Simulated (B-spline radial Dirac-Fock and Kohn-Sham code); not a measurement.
Method: multi-electron Dirac-Fock with separately optimised hole states, Breit and Lamb-shift corrections added in first order. Computed with a radial B-spline solver. No correlation.

Question: Identify the element and charge state from the binding energies below (tabulated ground configuration; the least bound level is included).

| level | binding energy (eV) |
| --- | --- |
| 1s | 125630.2 |
| 2s | 24471.9 |
| 3s | 6788.3 |
| 4p3/2 | 1797.1 |
| 4d5/2 | 1461.6 |
| 4f5/2 | 1089.1 |
| 5d | 670.4 |

Answer: Am²⁵⁺: Z = 95 with 70 electrons, [Xe] 4f14 5d2. The hydrogen-like estimate √(E/Ry) = 96.1 for the K level lies 1.1 above Z (screening lowers it, relativity raises it); the outermost level, at 670.4 eV, points to the charge.
